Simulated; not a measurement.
The numbers below are computed, except where a source is named.
Q: Species: Bk+. Configuration: [Rn] 5f9 7d1 (not the ground configuration). Code: a radial shooting solver on a logarithmic mesh with Libxc functionals. Model: Dirac Kohn-Sham, PBE, spin-unpolarised, spherical densities, finite nucleus; open shells fill j = l - 1/2 first; Fermi nuclear charge, rms radius 5.82 fm (estimated from 0.836 A^(1/3) + 0.57 fm). Some entries of the table are withheld. Estimate them.

orbital  occ.  eigenvalue (hartree)  r(max) (bohr)  <1/r> (bohr^-1)
1s1/2       2             -4840.188       0.007361            135.0
2s1/2       2             -922.8971        0.04472            34.58
2p1/2       2             -892.7782        0.03138            34.60
2p3/2       4             -709.1745        0.04098            24.24
3s1/2       2             -237.1074         0.1266            12.50
3p1/2       2             -223.0900         0.1167            12.43
3p3/2       4             -180.2005         0.1356            9.677
3d3/2       4             -157.9613         0.1038              (1)
3d5/2       6             -149.5327         0.1088              (2)
4s1/2       2             -62.46615         0.2809            5.367
4p1/2       2             -55.98875            (3)            5.261
4p3/2       4             -44.51076            (4)            4.319
4d3/2       4             -34.21122         0.2993            4.144
4d5/2       6             -32.14065         0.3094            3.960
4f5/2       6             -18.57516         0.2599              (5)
4f7/2       8             -18.01187         0.2643              (6)
5s1/2       2             -14.41081         0.5757            2.419
5p1/2       2             -11.78606            (7)            2.308
5p3/2       4              -8.90256            (8)            1.951
5d3/2       4              -5.04741         0.7053            1.730
5d5/2       6              -4.61856         0.7286            1.658
6s1/2       2              -2.34624          1.216            1.006
6p1/2       2              -1.57937          1.322           0.8891
6p3/2       4              -1.13407          1.534           0.7347
5f5/2       6              -0.51462         0.8906            1.113
5f7/2       3              -0.46112         0.9095            1.077
7d3/2       1              -0.12766          7.330           0.1627
7d5/2       0              -0.12413          7.520           0.1608

A: 
(1) 3d3/2 <1/r> (bohr^-1): 9.581
(2) 3d5/2 <1/r> (bohr^-1): 9.059
(3) 4p1/2 r(max) (bohr): 0.2762
(4) 4p3/2 r(max) (bohr): 0.3123
(5) 4f5/2 <1/r> (bohr^-1): 3.713
(6) 4f7/2 <1/r> (bohr^-1): 3.643
(7) 5p1/2 r(max) (bohr): 0.5888
(8) 5p3/2 r(max) (bohr): 0.6617

Run time: the run behind this needed 0.23 s on one thread (processor not recorded).
